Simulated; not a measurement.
Relaxation of C3H9Si (intended: SMILES [CH2][SiH](C)C; flat 2D drawing taken as the geometry). Method: PBE0/def2-TZVP, unrestricted.

Input:
```yaml
crystal:
  periodic: [false, false, false]
  atoms:
    - { symbol: C, position_ang: [-1.8625, 1.0014, 0.0] }
    - { symbol: Si, position_ang: [-0.0194, 0.5848, 0.0] }
    - { symbol: C, position_ang: [1.8237, 0.1682, 0.0] }
    - { symbol: C, position_ang: [-0.436, -1.2583, 0.0] }
    - { symbol: H, position_ang: [-2.1817, 2.0285, 0.0] }
    - { symbol: H, position_ang: [-2.6839, 0.3057, 0.0] }
    - { symbol: H, position_ang: [0.3052, 2.0206, 0.0] }
    - { symbol: H, position_ang: [2.8828, -0.0712, 0.0] }
    - { symbol: H, position_ang: [2.063, 1.2266, 0.0] }
    - { symbol: H, position_ang: [1.7151, -0.9128, 0.0] }
    - { symbol: H, position_ang: [-0.6757, -2.3187, 0.0] }
    - { symbol: H, position_ang: [0.5858, -1.6249, 0.0] }
    - { symbol: H, position_ang: [-1.5164, -1.1498, 0.0] }
basis:
  gaussian: { orbitals: def2-TZVP }
hamiltonian:
  xc: pbe0
magnetization:
  spin_polarized: true
  initial_magnetization: 1
relax:
  f_tol: 0.004
  max_steps: 150
  escape_saddle: false
```

Output:

```
[...]
the calculation of the forces begins
reference -11126.21538808 eV, -408.8808738922 hartree; 21, 20 occupied and 163, 164 virtual orbitals, 1204 factors
relax step 146: F+E_penalty+E_count = -11126.21535151 eV  Δ(F+E_penalty+E_count) = -3.797e-4 eV  max|allowed force component| = 4.737e-2 eV/Å  Δτ_max = 0.0275 Å  (40 SCF iters, accepted)
these checks for a lower state are left out or cut short: starts, cluster_reference, orbital_swaps, neighbouring_geometries, increment
integrals: 0.09 GiB planned
1204 factors; their error is unknown
mean field: 1.05 GiB planned
mean field -11126.21581709 eV, -408.8808896580 hartree, gradient 1.3e-5 eV, S^2 0.754670; 0 other end points of the search recorded, 0 dependent functions left out
the calculation of the forces begins
reference -11126.21585373 eV, -408.8808910046 hartree; 21, 20 occupied and 163, 164 virtual orbitals, 1204 factors
relax step 147: F+E_penalty+E_count = -11126.21581709 eV  Δ(F+E_penalty+E_count) = -4.656e-4 eV  max|allowed force component| = 4.696e-2 eV/Å  Δτ_max = 0.0752 Å  (41 SCF iters, accepted)
these checks for a lower state are left out or cut short: starts, cluster_reference, orbital_swaps, neighbouring_geometries, increment
integrals: 0.09 GiB planned
1204 factors; their error is unknown
mean field: 1.05 GiB planned
mean field -11126.21420622 eV, -408.8808304596 hartree, gradient 3.6e-5 eV, S^2 0.754811; 0 other end points of the search recorded, 0 dependent functions left out
the calculation of the forces begins
reference -11126.21424304 eV, -408.8808318127 hartree; 21, 20 occupied and 163, 164 virtual orbitals, 1204 factors
relax step 148: F+E_penalty+E_count = -11126.21420622 eV  Δ(F+E_penalty+E_count) = +1.611e-3 eV  max|allowed force component| = 2.538e-1 eV/Å  Δτ_max = 0.1959 Å  (40 SCF iters, rejected (line search))
these checks for a lower state are left out or cut short: starts, cluster_reference, orbital_swaps, neighbouring_geometries, increment
integrals: 0.09 GiB planned
1204 factors; their error is unknown
mean field: 1.05 GiB planned
mean field -11126.18255019 eV, -408.8796671220 hartree, gradient 2.2e-5 eV, S^2 0.754680; 0 other end points of the search recorded, 0 dependent functions left out
the calculation of the forces begins
reference -11126.18258675 eV, -408.8796684656 hartree; 21, 20 occupied and 163, 164 virtual orbitals, 1204 factors
relax step 149: F+E_penalty+E_count = -11126.18255019 eV  Δ(F+E_penalty+E_count) = +3.327e-2 eV  max|allowed force component| = 1.459e0 eV/Å  Δτ_max = 0.0389 Å  (42 SCF iters, rejected (line search))
these checks for a lower state are left out or cut short: starts, cluster_reference, orbital_swaps, neighbouring_geometries, increment
integrals: 0.09 GiB planned
1204 factors; their error is unknown
mean field: 1.05 GiB planned
mean field -11126.21611730 eV, -408.8809006907 hartree, gradient 2.5e-5 eV, S^2 0.754675; 0 other end points of the search recorded, 0 dependent functions left out
the calculation of the forces begins
reference -11126.21615395 eV, -408.8809020375 hartree; 21, 20 occupied and 163, 164 virtual orbitals, 1204 factors
relax step 150: F+E_penalty+E_count = -11126.21611730 eV  Δ(F+E_penalty+E_count) = -3.002e-4 eV  max|allowed force component| = 2.211e-2 eV/Å  Δτ_max = 0.0194 Å  (41 SCF iters, accepted)
Unfinished report: …
this run last wrote the structure of step 150 to last_step.txt
Error: geometry relaxation did not converge after 150 steps: max|allowed force component| = 2.21e-2 eV/Å (threshold 4.0e-3). Raise `relax.max_steps` over both its present limit and 150, loosen `relax.f_tol`, or start from a geometry closer to equilibrium. Where this run's directory can be resumed (`checkpoint.write`), a resume goes on for up to `relax.max_steps` more
```

The flat start broke the molecule: one methyl group left the silicon early in the relaxation, so the last steps shown are those of a methyl radical drifting beside the silene CH2=SiHCH3, not of the intended radical.

Convergence was not reached. The code's message: geometry relaxation did not converge after 150 steps: max|allowed force component| = 2.21e-2 eV/Å (threshold 4.0e-3). Raise `relax.max_steps` over both its present limit and 150, loosen `relax.f_tol`, or start from a geometry closer to equilibrium. Where ….
